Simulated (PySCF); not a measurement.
Run record: geometry optimisation, `CN[SiH2][Te][SiH3]`.

Method: PBE0-D3(BJ)/def2-SVP geometry optimisation, gas phase, def2 core potentials past Kr (PySCF 2.14.0). Start geometry: GFN2-xTB. A driver script takes a list of jobs; this job's settings line and coordinates (Å) are shown.

Input:
```
{"job": {"xc": "PBE0", "basis": "def2-SVP", "d3": "d3bj", "grid": 1, "maxiter": 30, "shake": 0.01, "kind": "geom"}, "charge": 0, "multiplicity": 1}
C     -1.342380     1.487920     0.059590
N     -1.328120     0.159600    -0.452520
Si    -0.934880    -1.215680     0.485290
Te     1.220620    -0.765640     1.746310
Si     2.567800    -0.427160    -0.296510
H     -1.193600     2.230090    -0.757180
H     -2.309930     1.755730     0.531660
H     -0.558000     1.641220     0.792580
H     -2.014010     0.027820    -1.153310
H     -1.896140    -1.595990     1.525870
H     -0.828030    -2.277630    -0.493540
H      3.939070    -0.245950     0.204480
H      2.495930    -1.560100    -1.193370
H      2.174520     0.770680    -1.036970
```

Output:
```
step   0  E = -944.72587021  max force = 0.020674
step   1  E = -944.73175294  max force = 0.004704
step   2  E = -944.73242069  max force = 0.002834
step   3  E = -944.73353894  max force = 0.004330
step   4  E = -944.73386138  max force = 0.003799
step   5  E = -944.73417093  max force = 0.001914
step   6  E = -944.73422558  max force = 0.000910
step   7  E = -944.73424924  max force = 0.000993
step   8  E = -944.73425495  max force = 0.001164
step   9  E = -944.73426215  max force = 0.000615
step  10  E = -944.73426329  max force = 0.000340
optimisation converged
```

Energies in Eh; «max force» is the largest Cartesian gradient component in Eh/bohr.

Question: How much energy does the optimisation release, in eV?

Answer: E(step 0) − E(last step) = 0.008393 Eh, which is 0.228 eV.

Question: Give the first gradient maximum in eV/Å.

Answer: With 1 Eh/bohr = 51.422 eV/Å, 1.063 eV/Å.

Main results: final energy -944.73426 Eh after 10 steps; dipole 2.40 D.

Question: Where do the atoms end?

Answer: 0.437 Å rms from the input after alignment:
```
atom  x, y, z in Å
C1    -1.1965    1.4304    0.0009
N2    -1.1053    0.0503   -0.4113
Si3   -0.8983   -1.3069    0.6335
Te4    1.3105   -1.1083    1.8157
Si5    2.2723   -0.2366   -0.3250
H6    -0.7429    2.1015   -0.7466
H7    -2.2342    1.7698    0.1788
H8    -0.6369    1.5737    0.9393
H9    -1.3985   -0.1362   -1.3632
H10   -1.9075   -1.4456    1.7311
H11   -0.9481   -2.5035   -0.2555
H12    3.7577   -0.2623   -0.1690
H13    1.8809   -1.1094   -1.4713
H14    1.8417    1.1665   -0.5938
```

On one thread of an Arm Neoverse V1, no GPU, shared host with 32 logical CPUs at a one-minute load of 17, this took 1.8 min and 0.59 GiB of memory at its peak.
Labels such as C1 count atoms from 1, the log's own numbers from 0.
